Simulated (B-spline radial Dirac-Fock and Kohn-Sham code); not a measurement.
Photoemission from Th at 10800 eV, detector at θ = 54.7°, φ = 0°

System: neutral thorium, configuration 1s2 2s2 2p6 3s2 3p6 3d10 4s2 4p6 4d10 4f14 5s2 5p6 5d10 6s2 6p6 6d2 7s2. The computed values come from a radial finite-basis atomic code: Dirac-Hartree-Slater photoionisation with a Latter tail; cross sections with all multipoles, angular parameters from the dipole term and its interference with E2. Thresholds are tabulated edges, those marked * orbital energies of the model. For linearly polarised light dσ/dΩ = σ/(4π) [1 + β P₂(cos θ) + (δ + γ cos²θ) sin θ cos φ], with θ from the polarisation vector and φ the angle between the beam and the projection of the electron momentum on the plane normal to the polarisation. The dipole factor is 1 + βP₂ and the non-dipole term is the rest of the bracket. Open shells are filled statistically over j.

Input file task.json (cfg lists n, l and occupation; rrms is the nuclear radius in fm):

```json
{"items": [{
  "Z": 90,
  "q": 0,
  "cfg": [[1, 0, 2], [2, 0, 2], [2, 1, 6], [3, 0, 2], [3, 1, 6], [3, 2, 10], [4, 0, 2], [4, 1, 6], [4, 2, 10], [4, 3, 14], [5, 0, 2], [5, 1, 6], [5, 2, 10], [6, 0, 2], [6, 1, 6], [6, 2, 2], [7, 0, 2]],
  "A": 232,
  "rrms": 5.7848,
  "do": "xps",
  "hv": [60, 73.1, 97.7, 129.0, 133.0, 143.0, 150, 169.0, 200, 296.0, 300, 320.0, 400, 738.0, 770.0, 884.0, 899.0, 1000, 1110.0, 2320.0, 2450.0, 2700.0, 4380.0, 5190.0, 5220.0, 5414.7, 6340.0, 8047.8, 10500.0, 10800.0],
  "edges": {"K": 109651.0, "L1": 20472.0, "L2": 19693.0, "L3": 16300.0, "M1": 5182.0, "M2": 4830.0, "M3": 4046.0, "M4": 3491.0, "M5": 3332.0, "N1": 1330.0, "N2": 1168.0, "N3": 966.4, "N4": 712.1, "N5": 675.2, "N6": 342.4, "N7": 333.1, "O1": 290.0, "O2": 229.0, "O3": 182.0, "O4": 92.5, "O5": 85.4}
}]}
```

Run with: `python xray2_run.py task.json out`

```csv
subshell,threshold (eV),σ (kb),β,γ,δ,dipole factor,non-dipole term,dσ/dΩ (kb/sr)
3s,5182.0,4.49,1.85,0.14,-0.006,1.002,+0.033,0.370
3p1/2,4830.0,6.38,1.59,0.08,-0.002,1.001,+0.021,0.519
3p3/2,4046.0,11.4,1.70,0.15,0.032,1.001,+0.068,0.972
3d3/2,3491.0,7.53,1.32,1.11,0.156,1.001,+0.429,0.857
3d5/2,3332.0,9.55,1.20,1.19,0.166,1.001,+0.460,1.11
4s,1330.0,1.34,1.86,-0.13,-0.007,1.002,-0.042,0.102
4p1/2,1168.0,1.67,1.64,0.29,-0.005,1.001,+0.075,0.143
4p3/2,966.4,2.85,1.76,0.40,0.028,1.002,+0.133,0.257
4d3/2,712.1,1.65,1.35,1.32,0.132,1.001,+0.468,0.193
4d5/2,675.2,2.08,1.18,1.35,0.153,1.001,+0.492,0.248
4f5/2,342.4,0.248,0.79,1.67,0.407,1.001,+0.789,0.0353
4f7/2,333.1,0.297,0.75,1.65,0.425,1.001,+0.797,0.0424
5s,290.0,0.345,1.87,-0.16,-0.006,1.002,-0.049,0.0262
5p1/2,229.0,0.394,1.65,0.35,-0.006,1.001,+0.090,0.0342
5p3/2,182.0,0.654,1.77,0.46,0.027,1.002,+0.148,0.0599
5d3/2,92.50,0.307,1.35,1.36,0.127,1.001,+0.475,0.0361
5d5/2,85.40,0.385,1.17,1.37,0.151,1.001,+0.497,0.0459
6s,50.02*,0.0730,1.87,-0.17,-0.006,1.002,-0.051,0.00552
6p1/2,32.99*,0.0719,1.65,0.36,-0.006,1.001,+0.093,0.00626
6p3/2,24.46*,0.112,1.78,0.47,0.027,1.002,+0.151,0.0103
6d3/2,5.19*,0.00549,1.35,1.37,0.126,1.001,+0.476,0.000646
6d5/2,4.57*,0.00645,1.17,1.38,0.151,1.001,+0.498,0.000770
7s,5.73*,0.00855,1.87,-0.17,-0.006,1.002,-0.051,0.000647
```
